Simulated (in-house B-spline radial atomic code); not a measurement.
A calculation on Es⁺ (with a hole in an inner shell): its settings, and results tabulated from the run. Level of theory: Dirac-Hartree-Fock, average of configuration, Fermi nucleus of rms radius 5.85048 fm; calculated with a B-spline radial code for spherical atoms.

Command:
```bash
python run_scf.py task.json out
```
Settings (nuclear radius in fm, mass in u):
```
Z                99
configuration    1s2 2s2 2p6 3s2 3p6 3d10 4s2 4p6 4d10 4f14 5s2 5p6 5d10 5f11 6s1 6p6 7s2
hamiltonian      dirac
method           hf
spin_polarised   False
nucleus          fermi
rms_radius       5.85048
atomic_mass      252.08298
speed_of_light   137.035999084
```

Output (hartree, bohr):
```
 radial grid: 80 intervals, B-splines of order 8, outer radius 60 bohr

 iter        energy (Eh)    residual
    1      -33947.006033    2.36e+00
    2      -33950.034312    1.73e-01
    3      -33950.295892    6.99e-02
    4      -33950.321145    2.80e-02
    5      -33950.324588    6.83e-03
    6      -33950.324967    9.53e-04
    7      -33950.324978    9.08e-05
    8      -33950.324979    5.03e-05
    9      -33950.324979    3.88e-06
   10      -33950.324979    4.69e-07

 total energy                    -33950.32498
 kinetic                           43354.6536
 electron-nucleus                 -89269.1457
 electron-electron                 11964.1671

 first-order corrections (not in the total)
   Gaunt                            55.0948
   retardation                      -5.7533
   frequency dependence             -1.4363
   self-energy                      46.9848
   Uehling                         -13.2079
   Wichmann-Kroll                    0.7598
   recoil                            0.0403

 orbital      occ     eigenvalue          <r>       <r^2>       <1/r>       r_max    small
 1s1/2      2.000     -5125.8630    0.0122013 0.000211474     140.529    0.007067  1.51e-01
 2s1/2      2.000      -992.9095    0.0502979  0.00307349     36.1686     0.04323  3.63e-02
 2p1/2      2.000      -959.1154    0.0403097  0.00208309     36.1466     0.03019  3.65e-02
 2p3/2      4.000      -754.9826    0.0515046  0.00323698     24.8118     0.04003  2.98e-02
 3s1/2      2.000      -260.1010     0.131378   0.0199311     13.0426      0.1225  1.26e-02
 3p1/2      2.000      -244.6503     0.122947   0.0177832     12.9496      0.1129  1.26e-02
 3p3/2      4.000      -196.2833     0.142904   0.0237862     9.95104      0.1322  1.06e-02
 3d3/2      4.000      -172.3839     0.122868   0.0177283     9.83364      0.1012  1.05e-02
 3d5/2      6.000      -163.0827     0.128633   0.0193042     9.27715      0.1062  1.00e-02
 4s1/2      2.000       -71.1230     0.283752   0.0910282     5.58171      0.2719  4.67e-03
 4p1/2      2.000       -63.9484     0.280994    0.090004     5.47351      0.2673  4.58e-03
 4p3/2      4.000       -50.7276     0.318119    0.115014     4.47586      0.3032  3.88e-03
 4d3/2      4.000       -39.4199      0.31237    0.112404     4.29499      0.2903  3.65e-03
 4d5/2      6.000       -37.0455     0.323242    0.120129      4.0994      0.3004  3.48e-03
 4f5/2      6.000       -22.1393     0.307018    0.109539     3.84584      0.2518  3.11e-03
 4f7/2      8.000       -21.4919     0.312229    0.113131     3.77263      0.2562  3.04e-03
 5s1/2      2.000       -17.2178     0.583469    0.380568     2.49212      0.5566  1.56e-03
 5p1/2      2.000       -14.2127     0.601557    0.406342     2.38429      0.5684  1.46e-03
 5p3/2      4.000       -10.8535     0.678688    0.516864     2.01437      0.6392  1.21e-03
 5d3/2      4.000        -6.3566     0.746527     0.63318     1.79108       0.679  9.90e-04
 5d5/2      6.000        -5.8419     0.773906    0.680296     1.71348      0.7022  9.28e-04
 5f5/2      4.714        -0.9376      1.07643     1.39835     1.22708      0.8362  5.11e-04
 5f7/2      6.286        -0.8651      1.11012     1.49373     1.19093      0.8534  4.85e-04
 6s1/2      1.000        -3.0310      1.29893     1.89949     1.03937       1.177  3.78e-04
 6p1/2      2.000        -1.9565       1.4237     2.28303    0.935102       1.269  3.12e-04
 6p3/2      4.000        -1.3825      1.68793     3.21559    0.762636       1.476  2.16e-04
 7s1/2      2.000        -0.4614         3.51     13.8547     0.36167       3.083  5.19e-05
```

Cost of the run: 3.2 s on 1 thread of Arm Neoverse N1, on a shared host.

For the Dirac Hamiltonian the kinetic term is c α·p + (β - 1)c².
